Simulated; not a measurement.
All-electron atom: neutral actinium in [Rn] 6d1 7s1 7p1 (not the ground configuration).

Calculated with a radial shooting solver on a logarithmic mesh with Libxc functionals: Dirac Kohn-Sham, AM05, spin-unpolarised, spherical densities, finite nucleus; open shells are shared between the two j in proportion to 2j + 1; Fermi nuclear charge, rms radius 5.6697 fm.

Energy parts (eV):
total: -700987.16
kinetic: 842964.03
electron-nucleus: -1795499.69
Hartree: 263457.41
exchange-correlation: -11908.91

Orbitals (lengths in bohr, moments of r in powers of bohr; <r^-3> diverges for s and p1/2):
[
 {"orbital": "1s1/2", "occ.": "2", "eigenvalue (eV)": "-106683.6", "<r>": "0.01434", "<r^-3>": "-", "<r^4>": "2.341e-07"},
 {"orbital": "2s1/2", "occ.": "2", "eigenvalue (eV)": "-19678.49", "<r>": "0.05949", "<r^-3>": "-", "<r^4>": "0.00003229"},
 {"orbital": "2p1/2", "occ.": "2", "eigenvalue (eV)": "-18973.50", "<r>": "0.04834", "<r^-3>": "-", "<r^4>": "0.00001861"},
 {"orbital": "2p3/2", "occ.": "4", "eigenvalue (eV)": "-15727.89", "<r>": "0.05816", "<r^-3>": "31310", "<r^4>": "0.00003337"},
 {"orbital": "3s1/2", "occ.": "2", "eigenvalue (eV)": "-4906.900", "<r>": "0.1547", "<r^-3>": "-", "<r^4>": "0.001152"},
 {"orbital": "3p1/2", "occ.": "2", "eigenvalue (eV)": "-4582.799", "<r>": "0.1456", "<r^-3>": "-", "<r^4>": "0.0009816"},
 {"orbital": "3p3/2", "occ.": "4", "eigenvalue (eV)": "-3841.837", "<r>": "0.1633", "<r^-3>": "7651", "<r^4>": "0.001504"},
 {"orbital": "3d3/2", "occ.": "4", "eigenvalue (eV)": "-3315.265", "<r>": "0.1411", "<r^-3>": "1357", "<r^4>": "0.0009609"},
 {"orbital": "3d5/2", "occ.": "6", "eigenvalue (eV)": "-3162.240", "<r>": "0.1464", "<r^-3>": "1064", "<r^4>": "0.001088"},
 {"orbital": "4s1/2", "occ.": "2", "eigenvalue (eV)": "-1218.958", "<r>": "0.3378", "<r^-3>": "-", "<r^4>": "0.02390"},
 {"orbital": "4p1/2", "occ.": "2", "eigenvalue (eV)": "-1073.889", "<r>": "0.3367", "<r^-3>": "-", "<r^4>": "0.02453"},
 {"orbital": "4p3/2", "occ.": "4", "eigenvalue (eV)": "-883.8518", "<r>": "0.3726", "<r^-3>": "1978", "<r^4>": "0.03642"},
 {"orbital": "4d3/2", "occ.": "4", "eigenvalue (eV)": "-649.0346", "<r>": "0.3711", "<r^-3>": "326.4", "<r^4>": "0.03916"},
 {"orbital": "4d5/2", "occ.": "6", "eigenvalue (eV)": "-613.7816", "<r>": "0.3821", "<r^-3>": "249.3", "<r^4>": "0.04378"},
 {"orbital": "4f5/2", "occ.": "6", "eigenvalue (eV)": "-305.7571", "<r>": "0.3761", "<r^-3>": "59.85", "<r^4>": "0.05060"},
 {"orbital": "4f7/2", "occ.": "8", "eigenvalue (eV)": "-296.8763", "<r>": "0.3817", "<r^-3>": "56.24", "<r^4>": "0.05349"},
 {"orbital": "5s1/2", "occ.": "2", "eigenvalue (eV)": "-262.5016", "<r>": "0.7149", "<r^-3>": "-", "<r^4>": "0.4605"},
 {"orbital": "5p1/2", "occ.": "2", "eigenvalue (eV)": "-207.6897", "<r>": "0.7476", "<r^-3>": "-", "<r^4>": "0.5666"},
 {"orbital": "5p3/2", "occ.": "4", "eigenvalue (eV)": "-164.8427", "<r>": "0.8282", "<r^-3>": "443.7", "<r^4>": "0.8536"},
 {"orbital": "5d3/2", "occ.": "4", "eigenvalue (eV)": "-84.6667", "<r>": "0.9449", "<r^-3>": "58.46", "<r^4>": "1.580"},
 {"orbital": "5d5/2", "occ.": "6", "eigenvalue (eV)": "-78.4667", "<r>": "0.9747", "<r^-3>": "44.00", "<r^4>": "1.792"},
 {"orbital": "6s1/2", "occ.": "2", "eigenvalue (eV)": "-41.6599", "<r>": "1.602", "<r^-3>": "-", "<r^4>": "11.81"},
 {"orbital": "6p1/2", "occ.": "2", "eigenvalue (eV)": "-26.4168", "<r>": "1.803", "<r^-3>": "-", "<r^4>": "19.89"},
 {"orbital": "6p3/2", "occ.": "4", "eigenvalue (eV)": "-19.6176", "<r>": "2.039", "<r^-3>": "68.17", "<r^4>": "32.98"},
 {"orbital": "7s1/2", "occ.": "1", "eigenvalue (eV)": "-4.6298", "<r>": "4.259", "<r^-3>": "-", "<r^4>": "634.5"},
 {"orbital": "6d3/2", "occ.": "0.4", "eigenvalue (eV)": "-3.3874", "<r>": "3.302", "<r^-3>": "4.109", "<r^4>": "309.0"},
 {"orbital": "6d5/2", "occ.": "0.6", "eigenvalue (eV)": "-2.9668", "<r>": "3.487", "<r^-3>": "2.917", "<r^4>": "389.2"},
 {"orbital": "7p1/2", "occ.": "0.333333", "eigenvalue (eV)": "-2.1277", "<r>": "5.497", "<r^-3>": "-", "<r^4>": "1872"},
 {"orbital": "7p3/2", "occ.": "0.666667", "eigenvalue (eV)": "-1.5786", "<r>": "6.269", "<r^-3>": "5.460", "<r^4>": "3177"}
]

The highest occupied level is 7p3/2 at -1.579 eV. The electron density at the nucleus is 4.832e+06 e/bohr^3.

Cost: the run behind this took 0.22 s of wall time on one thread (processor not recorded).
